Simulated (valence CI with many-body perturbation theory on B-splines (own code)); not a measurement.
Level structure of Es³³⁺

Calculated by valence CI with perturbative core correlation (CI+MBPT): six valence electrons over a frozen Dirac-Fock core [Kr] 4d10 4f14, a basis of 9 s, 9 p, 8 d, 6 f, 3 g, 1 h functions for each j, with the one-electron correlation potential Σ1 (screened to all orders), the two-electron term Σ2, the three-electron term Σ3, Breit, model QED; selected single and double excitations, second order for the rest, scaled by the run's own slope (own B-spline code, finite nucleus).

The last digits are not significant, and no measured levels were compared; by estimate large intervals hold to a few tenths of a per cent, small ones and those within an open d or f shell to about a per cent. Among the levels kept, up to 310 cm⁻¹ of a level comes from second order outside the variational space, and about a tenth of that is noise between levels of different J, which matters for small intervals. The list stops below the first excitations out of the core.

Levels 1 to 14 of 14, with energies above the lowest level, (5s^2 5p1/2^2 5p3/2^2) J=2. "Leading %" is the weight of the configuration and term that name the level; weights of strongly mixed levels are sums over their largest components and can fall short. In the jj column 3d3/2^4 stands for four electrons in 3d with j = 3/2. Lifetimes count E1, E2, E3, M1 and M2 decay at the calculated energies, and are blank where another channel may lead or the interval is too uncertain; long ones can be off by a factor of two.

```tsv
No.	Configuration	Term	J	E (cm⁻¹)	Leading %	Second component	Leading jj	Lifetime
1	5s²5p⁴	³P	2	0	68	31 % 5s²5p⁴ ¹D	5s^2 5p1/2^2 5p3/2^2 (99 %)	
2	5s²5p⁴	¹S	0	50380	64	35 % 5s²5p⁴ ³P	5s^2 5p1/2^2 5p3/2^2 (99 %)	226 ms
3	5s²5p⁴	³P	1	896620	99		5s^2 5p1/2 5p3/2^3 (99 %)	64.9 ns
4	5s²5p⁴	¹D	2	920970	68	31 % 5s²5p⁴ ³P	5s^2 5p1/2 5p3/2^3 (99 %)	108 ns
5	5s²5p³5d	³D°	2	1007000	32	20 % 5s²5p³5d ³F°	5s^2 5p1/2^2 5p3/2 5d3/2 (98 %)	59.3 ps
6	5s²5p³5d	³P°	0	1022100	62	26 % 5s²5p³5d ⁵D°	5s^2 5p1/2^2 5p3/2 5d3/2 (99 %)	3.14 μs
7	5s²5p³5d	³D°	1	1026100	32	28 % 5s²5p³5d ³P°	5s^2 5p1/2^2 5p3/2 5d3/2 (98 %)	24.1 ps
8	5s²5p³5d	³F°	3	1029000	28	20 % 5s²5p³5d ³G°	5s^2 5p1/2^2 5p3/2 5d3/2 (97 %)	710 ps
9	5s²5p³5d	³F°	4	1176000	50	26 % 5s²5p³5d ⁵D°	5s^2 5p1/2^2 5p3/2 5d5/2 (99 %)	22.9 μs
10	5s²5p³5d	³D°	2	1195400	33	22 % 5s²5p³5d ³P°	5s^2 5p1/2^2 5p3/2 5d5/2 (96 %)	5.13 ps
11	5s²5p³5d	³D°	3	1254900	42	18 % 5s²5p³5d ¹F°	5s^2 5p1/2^2 5p3/2 5d5/2 (95 %)	1.45 ps
12	5s²5p³5d	³D°	1	1274900	35	29 % 5s²5p³5d ³P°	5s^2 5p1/2^2 5p3/2 5d5/2 (97 %)	2.43 ps
13	5s5p⁵	³P°	2	1578400	92		5s 5p1/2^2 5p3/2^3 (92 %)	1.70 ps
14	5s5p⁵	¹P°	1	1646600	54	36 % 5s5p⁵ ³P°	5s 5p1/2^2 5p3/2^3 (90 %)	909 fs
```

The ionisation energy to 5s²5p³ ²P°3/2 of the next ion comes out as 1132.9 eV (NIST: 1140 ± 60 eV (theoretical)). All 14 levels together are meant to be complete up to 1831500 cm⁻¹.

The calculation behind this needed 6.9 min on one thread of Intel Xeon at 2.3 GHz. The host was shared with other jobs, which can slow a run.
